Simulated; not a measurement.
The numbers below are computed, except where a source is named.
All-electron atom: Bk in [Rn] 5f9 7s2.

Code: a radial shooting solver on a logarithmic mesh with Libxc functionals. Model: scalar-relativistic Kohn-Sham, PBE, spin-polarised, spherical densities, finite nucleus; open shells are filled with parallel spins first (spin-orbit coupling, left out, can overturn this in heavy ions); Fermi nuclear charge, rms radius 5.82 fm (estimated from 0.836 A^(1/3) + 0.57 fm).

Energy parts (eV):
total: -872077.16
kinetic: 1048753.28
electron-nucleus: -2228961.63
Hartree: 322280.28
exchange-correlation: -14149.09

Orbitals (lengths in bohr, moments of r in powers of bohr; r(max) is where P^2 peaks; r(90%) holds 90 % of the orbital's charge):
1s up: occ. 1; eigenvalue (eV) -132057.9; <r^4> 1.471e-07; r(90%) 0.0235; r(max) 0.007360; <1/r> 135.3
1s down: occ. 1; eigenvalue (eV) -132057.9; <r^4> 1.471e-07; r(90%) 0.0235; r(max) 0.007360; <1/r> 135.3
2s up: occ. 1; eigenvalue (eV) -25206.70; <r^4> 0.00001960; r(90%) 0.0828; r(max) 0.04444; <1/r> 31.93
2s down: occ. 1; eigenvalue (eV) -25206.68; <r^4> 0.00001960; r(90%) 0.0828; r(max) 0.04444; <1/r> 31.93
2p up: occ. 3; eigenvalue (eV) -20540.29; <r^4> 0.00001887; r(90%) 0.0819; r(max) 0.03857; <1/r> 25.86
2p down: occ. 3; eigenvalue (eV) -20540.28; <r^4> 0.00001887; r(90%) 0.0819; r(max) 0.03857; <1/r> 25.86
3s up: occ. 1; eigenvalue (eV) -6471.393; <r^4> 0.0006891; r(90%) 0.201; r(max) 0.1262; <1/r> 11.71
3s down: occ. 1; eigenvalue (eV) -6470.797; <r^4> 0.0006890; r(90%) 0.201; r(max) 0.1262; <1/r> 11.71
3p up: occ. 3; eigenvalue (eV) -5191.654; <r^4> 0.0008569; r(90%) 0.212; r(max) 0.1303; <1/r> 10.02
3p down: occ. 3; eigenvalue (eV) -5191.023; <r^4> 0.0008568; r(90%) 0.212; r(max) 0.1303; <1/r> 10.02
3d up: occ. 5; eigenvalue (eV) -4167.900; <r^4> 0.0006666; r(90%) 0.200; r(max) 0.1068; <1/r> 9.236
3d down: occ. 5; eigenvalue (eV) -4167.406; <r^4> 0.0006665; r(90%) 0.200; r(max) 0.1068; <1/r> 9.237
4s up: occ. 1; eigenvalue (eV) -1698.267; <r^4> 0.01354; r(90%) 0.420; r(max) 0.2803; <1/r> 5.128
4s down: occ. 1; eigenvalue (eV) -1697.888; <r^4> 0.01354; r(90%) 0.420; r(max) 0.2803; <1/r> 5.128
4p up: occ. 3; eigenvalue (eV) -1280.944; <r^4> 0.01932; r(90%) 0.460; r(max) 0.3021; <1/r> 4.448
4p down: occ. 3; eigenvalue (eV) -1280.632; <r^4> 0.01931; r(90%) 0.460; r(max) 0.3021; <1/r> 4.448
4d up: occ. 5; eigenvalue (eV) -891.3810; <r^4> 0.02389; r(90%) 0.487; r(max) 0.3047; <1/r> 4.016
4d down: occ. 5; eigenvalue (eV) -891.0330; <r^4> 0.02387; r(90%) 0.487; r(max) 0.3047; <1/r> 4.016
4f up: occ. 7; eigenvalue (eV) -490.0552; <r^4> 0.02529; r(90%) 0.495; r(max) 0.2619; <1/r> 3.677
4f down: occ. 7; eigenvalue (eV) -489.4901; <r^4> 0.02523; r(90%) 0.494; r(max) 0.2620; <1/r> 3.677
5s up: occ. 1; eigenvalue (eV) -385.3181; <r^4> 0.2288; r(90%) 0.848; r(max) 0.5746; <1/r> 2.351
5s down: occ. 1; eigenvalue (eV) -383.4740; <r^4> 0.2272; r(90%) 0.846; r(max) 0.5740; <1/r> 2.357
5p up: occ. 3; eigenvalue (eV) -253.2709; <r^4> 0.3838; r(90%) 0.966; r(max) 0.6413; <1/r> 2.010
5p down: occ. 3; eigenvalue (eV) -250.8774; <r^4> 0.3808; r(90%) 0.964; r(max) 0.6403; <1/r> 2.016
5d up: occ. 5; eigenvalue (eV) -122.5258; <r^4> 0.7563; r(90%) 1.15; r(max) 0.7182; <1/r> 1.682
5d down: occ. 5; eigenvalue (eV) -119.6678; <r^4> 0.7528; r(90%) 1.15; r(max) 0.7164; <1/r> 1.687
5f up: occ. 7; eigenvalue (eV) -4.7215; <r^4> 9.259; r(90%) 2.00; r(max) 0.8974; <1/r> 1.103
5f down: occ. 2; eigenvalue (eV) -1.9879; <r^4> 16.38; r(90%) 2.15; r(max) 0.8968; <1/r> 1.073
6s up: occ. 1; eigenvalue (eV) -55.3710; <r^4> 5.581; r(90%) 1.89; r(max) 1.211; <1/r> 0.9989
6s down: occ. 1; eigenvalue (eV) -52.7062; <r^4> 5.800; r(90%) 1.90; r(max) 1.214; <1/r> 0.9898
6p up: occ. 3; eigenvalue (eV) -24.5559; <r^4> 15.42; r(90%) 2.43; r(max) 1.466; <1/r> 0.7720
6p down: occ. 3; eigenvalue (eV) -22.6539; <r^4> 16.79; r(90%) 2.49; r(max) 1.479; <1/r> 0.7572
7s up: occ. 1; eigenvalue (eV) -4.0492; <r^4> 502.4; r(90%) 5.85; r(max) 3.299; <1/r> 0.3167
7s down: occ. 1; eigenvalue (eV) -3.7903; <r^4> 570.4; r(90%) 6.03; r(max) 3.400; <1/r> 0.3065

The highest occupied level is 5f down at -1.988 eV. The density falls to 0.001 e/bohr^3 at r = 5.12 bohr. The electron density at the nucleus is 1.055e+07 e/bohr^3 (large components only). The spin density at the nucleus is 2.69 e/bohr^3 (1s 0.07, 2s -2.38, 3s -18.33, 4s 17.56, 5s -66.54, 6s 54.95, 7s 17.37). Summed over all electrons, <r^2> = 92.78 bohr^2, which gives a Langevin (diamagnetic) susceptibility term of -73.5 x 10^-6 cm^3/mol. Spin moment in Bohr magnetons: 5.

The run behind this took 0.34 s on one thread (processor not recorded).
